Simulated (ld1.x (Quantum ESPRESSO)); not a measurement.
## Cutoff test, W, RRKJ

* Element: tungsten (W)
* Generator: ld1.x (Quantum ESPRESSO) 7.5
* Type: norm-conserving RRKJ (Kleinman–Bylander form)
* Functional: PBE
* Relativity: scalar-relativistic
* Frozen core: [Kr] 4d10
* Valence charge: 28
* Reference configuration: 4f14 5s2 5p6 5d4 6s1.5 6p0 (charge +0.5)
* Partial waves: 5p (bound): rc 1.60 bohr; 5d (bound): rc 2.70 bohr; 4f (bound): rc 1.15 bohr; 5s (bound): rc 1.15 bohr
* Local potential: the s channel
* Core correction: Bessel-smoothed model core, default radius (core density twice the valence density)
* rho0: 0.001

Occupied shells without a wave of their own: 6s. They enter only through the test configuration that unscreens the potential, and ld1.x also counts them in the model core charge.

The pseudo-atom Hamiltonian at the reference potential is diagonalised in spherical Bessel functions j_l(qr) that vanish at 20 bohr, with q² up to the cutoff. All-electron valence levels (Ry): 5p -3.4404, 6p -0.2918, 5d -0.5862, 4f -2.7043, 5s -6.0758, 6s -0.6509.

**Question.** How do the lowest levels (Ry) of each channel move with the cutoff, and are there ghosts?

**Answer.**

| cutoff (Ry) | p #1 | p #2 | d #1 | d #2 | f #1 | s #1 | s #2 | s #3 | Σ f·Δε (mRy) |
| --- | --- | --- | --- | --- | --- | --- | --- | --- | --- |
| 8 | -2.8302 | -0.2380 | -0.3434 | -0.0270 | 0.0299 | -4.8652 | -0.5223 | -0.0908 | 45537.1 |
| 25 | -3.3669 | -0.2864 | -0.5861 | -0.0393 | 0.0298 | -5.7294 | -0.6063 | -0.1036 | 39491.4 |
| 50 | -3.4387 | -0.2929 | -0.5862 | -0.0393 | 0.0298 | -6.0175 | -0.6532 | -0.1108 | 38413.5 |
| 100 | -3.4404 | -0.2933 | -0.5862 | -0.0393 | -0.9124 | -6.0713 | -0.6585 | -0.1115 | 25097.1 |
| 180 | -3.4405 | -0.2933 | -0.5862 | -0.0393 | -2.6992 | -6.0755 | -0.6591 | -0.1116 | 72.6 |
| 400 | -3.4405 | -0.2933 | -0.5862 | -0.0393 | -2.7043 | -6.0759 | -0.6592 | -0.1116 | 0.0 |

Result: no extra level below or beside the all-electron valence levels (p, d, f, s tested); 10 mRy is reached at 260 Ry and 1 mRy at over 300 Ry.

ld1.x takes every shell without a wave as core, so the model core holds the 6s electrons as well and exchange and correlation see them twice. This cancels in the reference configuration, but the file is broken for other ones, and its errors say nothing about a proper core correction. 4 of 7 tests not solved or not reliable.

The calculation behind this took 16 s (wall time) on one thread (processor not recorded).
